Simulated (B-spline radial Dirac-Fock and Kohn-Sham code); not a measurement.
Model: Dirac-Fock ΔSCF + Breit + QED. Program: an atomic code on a B-spline grid. Correlation and solid-state effects are left out.

Question: Identify the element and charge state from the binding energies below (tabulated ground configuration; the least bound level is included).

```
level  binding energy (eV)
   1s              41911.2
   2s               7978.1
2p1/2               7598.6
   3s               2708.5
3p1/2               2550.4
3p3/2               2452.8
   3d               2193.8
```

Answer: Ce³³⁺: Z = 58 with 25 electrons, [Ar] 3d7. The hydrogen-like estimate √(E/Ry) = 55.5 for the K level lies 2.5 below Z (screening lowers it, relativity raises it); the outermost level, at 2193.8 eV, points to the charge.

Question: An atom or ion in its tabulated ground configuration has these computed binding energies (the last is its least bound level). Which is it?

| level | binding energy (eV) |
| --- | --- |
| K | 19163.1 |
| L3 | 2546.5 |
| M1 | 640.1 |
| M2 | 549.5 |
| M3 | 533.7 |
| M4 | 375.7 |
| N2,3 | 177.3 |

Answer: Nb⁹⁺: Z = 41 with 32 electrons, [Ar] 3d10 4s2 4p2. The hydrogen-like estimate √(E/Ry) = 37.5 for the K level lies 3.5 below Z (screening lowers it, relativity raises it); the outermost level, at 177.3 eV, points to the charge.

Question: An atom or ion in its tabulated ground configuration has these computed binding energies (the last is its least bound level). Which is it?

```tsv
level	binding energy (eV)
3s	6707.8
3p1/2	6317.8
3p3/2	5275.7
4d5/2	1386.4
4f7/2	999.8
5p3/2	729.0
5d	607.5
```

Answer: Am²³⁺: Z = 95 with 72 electrons, [Xe] 4f14 5d4.
